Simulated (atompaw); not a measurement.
**Scattering properties, PAW (atompaw) potential for samarium**

```
Element                 : Sm (Z = 62)
Generator               : atompaw 4.2.0.5
Type                    : PAW
Functional              : PBEsol
Relativity              : scalar-relativistic
Frozen core             : [Kr]
Valence charge          : 26
Reference configuration : 4d10 4f6 5s2 5p6 5d0 6s2 6p0
Partial waves           : 5s (bound): rc 1.90 bohr; 6s (bound): rc 3.00 bohr; 5p (bound): rc 2.90 bohr; 6p (bound, empty): rc 3.00 bohr; 4d (bound): rc 1.00 bohr; 5d (bound, empty): rc 1.10 bohr; 4f (bound): rc 1.35 bohr; 4f channel at 3.4 Ry: rc 1.35 bohr
Local potential         : vpsmatchnc scheme with l = 4 at 1 Ry, radius 1.44 bohr
Core correction         : smooth core density matched at 1.55 bohr
Augmentation charge     : besselshape compensation charge, radius 2.95 bohr; PAW radius 3.00 bohr; waves and projectors: custom polynom2 7 10 vanderbiltortho
```

The phase is arctan(r·u′/u) with u = r·R(r), unwrapped; energies in Ry, scanned from -11 to 5 Ry. A pole is an energy at which the radial function vanishes at the test radius. The pseudo phase is shifted by a multiple of π to meet the all-electron one at the reference energy, and phase errors are pseudo minus all-electron; the curves can meet again beyond the range given. Levels narrower than the energy grid can be missing from the lists of poles.

| channel | radius (bohr) | reference energy (Ry) | poles, all-electron | poles, pseudo | unbroken range about the reference energy with phases within 0.05 rad | phase error 1 Ry above the reference energy (rad) |
| --- | --- | --- | --- | --- | --- | --- |
| s | 3.00 | -0.26 | -3.13, 2.48 | -10.38, -3.13, 1.33 | -10.4 to 0.2 | -0.110 |
| p | 3.00 | -0.09 | -1.54, 3.73 | -8.14, -1.54, 3.12 | -8.1 to 0.9 | -0.050 |
| d | 3.00 | -0.12 | 0.67 | 0.67 | below 2.7 | -0.000 |
| f | 3.00 | -0.18 | -0.14, 3.33 | -0.14, 3.33 | the whole range | +0.001 |

A Bessel basis up to 400 Ry misses an occupied level by 1.28 Ry, so cutoffs were not judged. Note: ghost states, extra bound levels that the all-electron valence spectrum of the same l lacks: s at -141.3 eV, p at -110.7 eV (other channels not judged).

Phases in the f channel:

```csv
E (Ry),all-electron,pseudo
-11.00,1.473,1.473
-10.52,1.471,1.471
-10.04,1.469,1.469
-9.56,1.466,1.466
-9.08,1.464,1.464
-8.60,1.461,1.461
-8.12,1.458,1.458
-7.64,1.455,1.455
-7.16,1.451,1.451
-6.68,1.448,1.448
-6.20,1.443,1.443
-5.72,1.438,1.438
-5.24,1.433,1.433
-4.76,1.427,1.427
-4.28,1.420,1.420
-3.80,1.412,1.412
-3.32,1.403,1.403
-2.84,1.392,1.392
-2.36,1.378,1.378
-1.88,1.360,1.360
-1.40,1.336,1.336
-0.92,1.299,1.299
-0.44,1.203,1.204
0.04,-1.829,-1.829
0.52,-1.991,-1.991
1.00,-2.267,-2.266
1.48,-3.196,-3.194
1.96,-4.218,-4.217
2.44,-4.519,-4.518
2.92,-4.645,-4.645
3.40,-4.722,-4.722
3.88,-4.786,-4.786
4.36,-4.856,-4.855
4.84,-4.960,-4.958
```

Run time: the atompaw run behind this took 11 s on one thread (processor not recorded).
